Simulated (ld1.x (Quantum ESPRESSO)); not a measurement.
## zirconium (Zr): ultrasoft pseudisation with PBE, scalar-relativistic reference atom.

Zr, ultrasoft, made with ld1.x (Quantum ESPRESSO) 7.5 (PBE, scalar-relativistic). Core [Kr], reference 4d2 5s1.75 5p0.25. Waves: 5s (bound): rcut 2.75, rcutus 3.55 bohr; 5s channel at 0.65 Ry: rcut 2.75, rcutus 3.55 bohr; 5p (bound): rcut 2.25, rcutus 3.00 bohr; 5p channel at 0.5 Ry: rcut 2.25, rcutus 3.00 bohr; 4d (bound): rcut 2.50, rcutus 3.20 bohr; 4d channel at 1.75 Ry: rcut 2.50, rcutus 3.20 bohr. Local part: all-electron potential smoothed inside 3.10 bohr (lloc = -2). Core correction: a·sin(br)/r model core, default radius (core density twice the valence density). Augmentation charge: built from norm-conserving waves at rcut, not smoothed further.

All-electron outer shells of the reference configuration (PBE, scalar-relativistic, ld1.x):

```
shell  level (eV)  outermost node (bohr)  outermost maximum (bohr)
   4s      -54.83                   0.55                      1.08
   4p      -32.78                   0.56                      1.17
   5s       -4.63                   1.47                      3.15
   4d       -3.87                   0.58                      1.59
   5p       -1.63                   1.70                      4.10
```

(1) Is the overlap operator S = 1 + Σ q|β⟩⟨β| positive definite (Bessel basis up to 400 Ry)?

A Bessel basis up to 400 Ry misses an occupied level by 0.38 Ry, so cutoffs and ghosts were not judged. The potential misses its own reference levels by up to 1.1 eV, so it is not fit for use.

Answers

(1) Yes: its lowest eigenvalue is 0.43 (s channel).

Its largest configuration-test error is +1100 meV (4d2 5s1 5p0), which is poor. Test run stopped at test 3 of 7 (negative rho).

The run behind this took 1.2 s of wall time on one thread (processor not recorded).
